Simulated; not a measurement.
Zn V, configuration [Ne] 3s1 3p6 3d8 4f1 (not the ground configuration). Method: scalar-relativistic Kohn-Sham, PBEsol, spin-polarised, spherical densities, finite nucleus; open shells are filled with parallel spins first; Fermi nuclear charge, rms radius 3.9283 fm; computed with a radial shooting solver on a logarithmic mesh with Libxc functionals.

Unscreened Slater integrals over Kohn-Sham orbitals (eV). They are taken over the spin-up orbitals.

\begin{tabular}{lr}
integral & value \\ \hline
F0(4f,4f) & 7.2090 \\
F2(4f,4f) & 3.9552 \\
F4(4f,4f) & 2.6245 \\
F6(4f,4f) & 1.9364 \\
F0(4f,3d) & 9.0891 \\
F2(4f,3d) & 0.99274 \\
F4(4f,3d) & 0.31374 \\
G1(4f,3d) & 0.35789 \\
G3(4f,3d) & 0.20362 \\
G5(4f,3d) & 0.13906 \\
F0(4f,3p) & 9.0987 \\
F2(4f,3p) & 0.87486 \\
G2(4f,3p) & 0.16117 \\
G4(4f,3p) & 0.10381 \\
F0(4f,3s) & 9.1012 \\
G3(4f,3s) & 0.10338 \\
F0(3d,3d) & 34.196 \\
F2(3d,3d) & 16.359 \\
F4(3d,3d) & 10.288 \\
F0(3d,3p) & 34.875 \\
F2(3d,3p) & 16.805 \\
G1(3d,3p) & 20.484 \\
G3(3d,3p) & 12.654 \\
F0(3d,3s) & 35.344 \\
G2(3d,3s) & 15.676 \\
F0(3p,3p) & 35.886 \\
F2(3p,3p) & 18.026 \\
F0(3p,3s) & 36.350 \\
G1(3p,3s) & 24.092 \\
F0(3s,3s) & 36.864 \\
\end{tabular}

Derived for the open shells (J is the average intra-shell exchange parameter used in DFT+U). 3d: Racah B = F2/49 - 5 F4/441 = 0.2172 eV, C = 35 F4/441 = 0.8165 eV, C/B = 3.76, F4/F2 = 0.629, J = (F2 + F4)/14 = 1.903 eV. 4f: F4/F2 = 0.664, F6/F2 = 0.490, J = (286 F2 + 195 F4 + 250 F6)/6435 = 0.3305 eV.

Run time: the run behind this took 0.13 s on one thread (processor not recorded).
